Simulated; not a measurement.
Reactions of `[BH2][Ga]([CH3])[BH]O`.

Program: an electronic-structure code. Geometries: PBE0-D4/def2-TZVP. ΔE: electronic, gas phase. CBS: MP2 limit from def2 TZ/QZ plus the TZ coupled-cluster correction, frozen cores. This one scheme is used for every species, atoms too. For atomizations the MP2-based limit and the directly extrapolated one differ by several kJ/mol either way, and by 10 to 25 for some Ge, Se and Sn compounds, so smaller differences from it don't rank the levels. DFT in def2-TZVPP. No spin–orbit coupling; open shells (•) take unrestricted orbitals. Spin–orbit coupling would lower the free atoms: a little for B, C, O; clearly for Ga. Bonds to Ga are less sure, by a few kJ/mol each and by 10 to 20 or more in all where they break to atoms, as the def2 sets lack core-valence functions. Scalar relativity is left out up to krypton. One conformer a species, not always the lowest. Close contacts that the SMILES don't draw, and that count in the energies: S···B 2.14 Å in `BCSBO`.

| reaction | CCSD(T)/CBS(def2) (eV) |
| --- | --- |
| `[BH2][Ga]([CH3])[BH]O` + `BS` → `OBBS` + `[BH2][GaH][CH3]` | -0.06 |
| `[BH2][Ga]([CH3])[BH]O` + `CC(=N)S` → `CC(=N)SBO` + `[BH2][GaH][CH3]` | -0.99 |
| `[BH2][Ga]([CH3])[BH]O` + H₂ → `[BH2][GaH][CH3]` + `BO` | -0.48 |
| `[BH2][Ga]([CH3])[BH]O` + `[NH2][AlH2]` → `OB[NH][AlH2]` + `[BH2][GaH][CH3]` | ? |
| `[BH2][Ga]([CH3])[BH]O` + `C[Si](C)(F)P` → `[CH3][Ga]([PH2])[BH]O` + `B[Si](C)(C)F` | -0.23 |
| `[BH2][Ga]([CH3])[BH]O` + `[SiH3]S` → `OBS[SiH3]` + `[BH2][GaH][CH3]` | ? |
| `[BH2][Ga]([CH3])[BH]O` + H₂S → `OBS` + `[BH2][GaH][CH3]` | -1.04 |
| `[BH2][Ga]([CH3])[BH]O` + `BCS` → `BCSBO` + `[BH2][GaH][CH3]` | -1.39 |
| `[BH2][Ga]([CH3])[BH]O` → 2 B• + C• + Ga• + 7 H• + O• | 42.58 |
| `[BH2][Ga]([CH3])[BH]O` + PH₃ → `[CH3][Ga]([PH2])[BH]O` + BH₃ | ? |

**Question.** Fill in the missing values. (An estimate is asked.)

**Answer.** Computed: `[BH2][Ga]([CH3])[BH]O` + `[NH2][AlH2]` → `OB[NH][AlH2]` + `[BH2][GaH][CH3]`: -1.36 eV; `[BH2][Ga]([CH3])[BH]O` + `[SiH3]S` → `OBS[SiH3]` + `[BH2][GaH][CH3]`: -1.01 eV; `[BH2][Ga]([CH3])[BH]O` + PH₃ → `[CH3][Ga]([PH2])[BH]O` + BH₃: -0.73 eV.

Largest T1 diagnostic: 0.016, for `OBBS`.

Wall times of runs on species here (2 to 13 atoms): PBE0-D4/def2-TZVPP single point (21 runs), 0.05 to 4.3 s each on 2 to 4 threads; PBE0-D4/def2-TZVP relaxation (21 runs), 0.15 to 80 s each on 2 to 4 threads; CCSD(T)/def2-TZVPP single point (21 runs), 0.1 s to 5.2 min each on 2 to 4 threads, plus one NVIDIA H100 GPU for one of the runs; PBE0-D4/def2-TZVP vibrational analysis (18 runs), 0.15 s to 3.7 min each on 2 to 4 threads. They ran on various AMD EPYC, Arm Neoverse and Intel Xeon processors (where recorded). Some hosts and some GPUs were shared with other jobs. The program was a development build.
